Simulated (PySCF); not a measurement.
# A series of related molecules

Theory: GIAO HF/pcSseg-1 magnetisability, rotational g tensor and spin-rotation constants, non-relativistic, gas phase (PySCF 2.14.0). Geometry: GFN2-xTB.

Each molecule in one low-energy conformer. The parent is C=C1CCC(=S)C1.

Problem. How does the isotropic susceptibility change along this series?
- C=C1CCC(=S)C1 (base)
- C=C1CCCC(=S)C1 (CH2 inserted into a C-C bond)
- C=C1CC(=S)CCO1 (O inserted into a C-C bond)
- F/C=C1\CCC(=S)C1 (H on C replaced by F)
- C=C1CCC(=S)CS1 (S inserted into a C-C bond)
- C[C@@H]1CCC(=S)C1 (H2 added to a C-C multiple bond)
- C=C1CC(=S)C[C@H]1O (H on C replaced by OH)
- O=C/C=C1\CCC(=S)C1 (H on C replaced by CHO)

Solution. 
| molecule | χ, cgs (10⁻⁶ cm³/mol) | magnetisability anisotropy (10⁻³⁰ J/T²) |
| --- | --- | --- |
| C=C1CCC(=S)C1 | -65.4 | 419 |
| C=C1CCCC(=S)C1 | -77.4 | 305 |
| C=C1CC(=S)CCO1 | -71.1 | 370 |
| F/C=C1\CCC(=S)C1 | -70.0 | 374 |
| C=C1CCC(=S)CS1 | -83.4 | 268 |
| C[C@@H]1CCC(=S)C1 | -75.1 | 289 |
| C=C1CC(=S)C[C@H]1O | -71.5 | 461 |
| O=C/C=C1\CCC(=S)C1 | -70.2 | 633 |

The isotropic susceptibility is lowest for C=C1CCC(=S)CS1 and highest for C=C1CCC(=S)C1.

Run times: 8 timed runs behind this (inputs of 15 to 18 atoms) took 12 to 34 s of wall time each (median 17 s), on one thread of various Arm Neoverse and Intel Xeon processors. The hosts were shared, so the times are rough.
